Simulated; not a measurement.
A nudged elastic band was laid between two geometries of CH5AlClFO (10 atoms, charge 0, multiplicity 1).

All numbers below come from an electronic-structure code, RKS PBE-D4/def2-SVP.

| Property | Result |
| --- | --- |
| movable images | 5 |
| climbing image | yes |
| spring | 5.0 eV/Å² |
| optimiser | quadratic models (default) |
| start path | through a guess of the saddle point |
| force threshold | 0.03 eV/Å |
| iteration limit | 60 |
| end points | relaxed |

Image 0:

```xyz
10
Properties=species:S:1:pos:R:3
Al -0.257 -0.130 -0.368
F 0.524 0.571 -1.770
C 0.844 -0.836 1.062
O -1.871 -0.656 -0.606
H 0.267 1.972 -1.063
Cl -0.306 2.472 0.061
H 0.233 -1.030 1.967
H 1.310 -1.797 0.761
H 1.659 -0.138 1.339
H -2.405 -0.428 -1.383
```

Image 6:

```xyz
10
Properties=species:S:1:pos:R:3
Al -0.385 0.082 -0.132
F 0.724 0.813 -1.659
C 0.839 -0.813 1.076
O -1.714 -0.749 -0.828
H 0.434 1.711 -1.321
Cl -0.682 2.289 0.133
H 0.389 -0.892 2.087
H 1.055 -1.845 0.728
H 1.803 -0.275 1.181
H -2.463 -0.321 -1.267
```

Q: Which bonds break or form, and what moves?

A: Bonds broken: H5–Cl6. Bonds formed: F2–H5.

Q: Give the energies along the band, and the barrier.

A: The run converged. The highest image is number 1 of 0 to 6, 0.018 eV above the first end and 0.091 eV above the last; the last end lies 0.074 eV below the first. A vibrational analysis at the climbing image gives one clearly imaginary mode, 226i cm⁻¹: a first-order saddle point. The orbitals stay closed-shell, which can raise the energy where a bond breaks towards radicals; this wasn't checked here.

```csv
image,path coordinate (Å),energy (eV),H5–Cl6 (Å),F2–H5 (Å)
0,0.00,0.000,1.36,1.59
1,0.39,0.018,1.48,1.30
2,0.56,-0.004,1.61,1.15
3,0.72,-0.047,1.76,1.05
4,0.88,-0.068,1.87,1.01
5,1.04,-0.074,1.92,1.00
6,1.21,-0.074,1.92,1.00
```

Q: What is the geometry of the highest image?

A: 
```xyz
10
Properties=species:S:1:pos:R:3
Al -0.285 -0.033 -0.286
F 0.569 0.712 -1.714
C 0.851 -0.825 1.069
O -1.812 -0.696 -0.686
H 0.263 1.820 -1.115
Cl -0.419 2.387 0.066
H 0.295 -0.931 2.023
H 1.183 -1.839 0.764
H 1.754 -0.214 1.267
H -2.399 -0.382 -1.389
```

Q: What are the harmonic wavenumbers there?

A: 226i, 57, 105, 160, 180, 214, 263, 360, 522, 543, 623, 651, 679, 796, 881, 1047, 1174, 1378, 1380, 1492, 2976, 3072, 3081, 3838 cm⁻¹.

The band took 17 iterations and about 4 core-minutes.

The run took 2.2 min on 2 threads of Arm Neoverse V2 (shared host), peak memory 0.14 GiB.
